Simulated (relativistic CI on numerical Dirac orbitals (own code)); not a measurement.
**Cm39+: sensitivity of the levels to the model**

Base calculation: Dirac-Coulomb-Breit CI, KLI orbitals optimised for each configuration, QED by a radiative potential, unscaled Slater integrals.

Configurations in the expansion (outside the closed core [Ar] 3d10): 4s2 4p6 4d10 4f11, 4s2 4p6 4d9 4f12, 4s2 4p6 4d10 4f10 5s, 4s2 4p6 4d8 4f13, 4s2 4p6 4d10 4f9 5s2, 4s2 4p6 4d10 4f10 5p, 4s2 4p5 4d10 4f12, 4s2 4p6 4d10 4f9 5s 5p, 4s2 4p6 4d10 4f10 5d, 4s2 4p6 4d10 4f9 5p2, 4s2 4p6 4d9 4f11 5s, 4s2 4p6 4d9 4f10 5s2, 4s 4p6 4d10 4f12, 4s2 4p4 4d10 4f13, 4s2 4p6 4d10 4f10 6s, 4s2 4p5 4d9 4f13, 4p6 4d10 4f13, 4s 4p6 4d9 4f13, 4s 4p6 4d10 4f11 5s, 4s 4p5 4d10 4f13, 4p6 4d10 4f12 5s. Levels of other configurations are missing.

The lowest level and the first level of each name with at least 55 % of one term (blank where a level has no safe partner in the second run):

```csv
Level,Base (cm⁻¹),Shift (cm⁻¹)
4s2 4p6 4d10 4f11 4I°_15/2,0,0
4s2 4p6 4d10 4f11 2D°_5/2,104323,-16
4s2 4p6 4d10 4f11 4I°_13/2,114506,-430
4s2 4p6 4d10 4f11 4F°_7/2,162624,-417
4s2 4p6 4d10 4f11 2K°_15/2,171980,-409
4s2 4p6 4d10 4f11 4G°_9/2,184759,-432
4s2 4p6 4d10 4f11 2P°_1/2,201369,-423
4s2 4p6 4d10 4f11 2I°_13/2,208830,-433
4s2 4p6 4d10 4f11 4D°_7/2,224244,-442
4s2 4p6 4d10 4f11 2L°_17/2,224926,-420
4s2 4p6 4d10 4f11 4I°_11/2,250802,-835
4s2 4p6 4d10 4f11 2G°_7/2,289428,-667
4s2 4p6 4d10 4f11 2K°_13/2,311789,-840
4s2 4p6 4d10 4f11 2L°_15/2,338501,-851
4s2 4p6 4d10 4f11 4D°_1/2,347927,-858
4s2 4p6 4d10 4f11 2F°_5/2,377831,-482
4s2 4p6 4d10 4f10 5s 6I_17/2,2123788,-11001
4s2 4p6 4d10 4f10 5s 6I_15/2,2242039,-11416
```

At this charge energies of transitions that change n are usually good to better than 1 %, and those within a shell (Δn = 0) to a few per cent. Terms inside the open d or f shell come out 10 to 20 % too wide with unscaled integrals.

Q: One thing was changed in a second run, which moved the levels as shown. Which?
A. only the first configuration
B. QED terms removed
C. configuration mixing switched off
D. Breit term removed
E. P86 correlation estimate

A: B. QED terms removed. QED shifts follow the density of s (and p1/2) electrons at the nucleus, so configurations move by their count of such electrons; where none moves, the smaller shifts of p3/2 electrons and of j = l + 1/2 against j = l − 1/2 set the pattern.

LS names give the leading component of a level, which can be under half, so a name can repeat, a term be missing and a line seem to break the LS rules.

Of two timed runs behind this, the shorter needed 15 s of wall time and the longer 16 s, on one thread (processor not recorded).
